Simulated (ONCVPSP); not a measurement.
**Pseudopotential generation for protactinium: ONCV, PBE, scalar-relativistic.**

ONCVPSP 4.0.1 input, shortened (lines: element, Z, core and valence counts, functional; n l f; lmax; l rc ep ncon nbas qcut; lloc lpopt rc5 dvloc0; l nproj debl; icmod fcfact rcfact), PBE, scalar-relativistic:

```
  Pa 91.00   13    6        4      upf
    1    0    2.00
    2    0    2.00
    2    1    6.00
    3    0    2.00
    3    1    6.00
    3    2   10.00
    4    0    2.00
    4    1    6.00
    4    2   10.00
    4    3   14.00
    5    0    2.00
    5    1    6.00
    5    2   10.00
    5    3    2.00
    6    0    2.00
    6    1    6.00
    6    2    1.00
    7    0    1.00
    7    1    1.00
    3
    0    2.15    0.00    4    8    5.10
    1    3.25    0.00    4    8    4.00
    2    4.00    0.00    4    9    4.00
    3    1.50    0.00    5   10   13.70
    4    2    1.10    6.00
    0    2    0.40
    1    2    2.60
    2    1    3.80
    3    1    2.20
    2    0.65    0.75
```

All-electron outer shells of the reference configuration (PBE, scalar-relativistic, ld1.x):

| shell | level (eV) | outermost node (bohr) | outermost maximum (bohr) |
| --- | --- | --- | --- |
| 5p | -198.25 | 0.41 | 0.71 |
| 5d | -94.44 | 0.43 | 0.82 |
| 6s | -47.03 | 0.80 | 1.39 |
| 6p | -23.74 | 0.91 | 1.65 |
| 7s | -4.97 | 1.79 | 3.50 |
| 5f | -3.66 | 0.45 | 1.11 |
| 6d | -3.39 | 1.10 | 2.43 |
| 7p | -1.79 | 2.25 | 4.96 |

**Question.** Does the generator finish with these settings?

**Answer.** Yes, a potential is produced and its reference levels are reproduced.

**Question.** Estimate the cutoffs (Ha) at which the residual kinetic energy of the hardest occupied pseudo-wave falls to 1 and 0.1 mHa per electron.

**Answer.** 53 Ha and 62 Ha.

**Question.** What does a ghost test show?

**Answer.** No bound ghost flagged; GHOST(+) flagged for s at 64.0 eV.

**Question.** Which valence shell sets the plane-wave cutoff?

**Answer.** 5f: 53 Ha for 1 mHa per electron, against 10 Ha for 6s.

**Question.** Tests: 5f2 6s2 6p6 6d1 7s2 7p0; 5f2 6s2 6p6 6d1 7s1 7p0; 5f2 6s2 6p6 6d1 7s0 7p0; 5f2 6s2 6p6 6d2 7s1 7p0. Which has the largest error in its energy relative to the reference configuration, and how large is it?

**Answer.** 5f2 6s2 6p6 6d1 7s0 7p0, with -6.3 meV (all-electron minus pseudo) on +15.32 eV.

Cost: the ONCVPSP run behind this needed 6.4 s on one thread (processor not recorded).
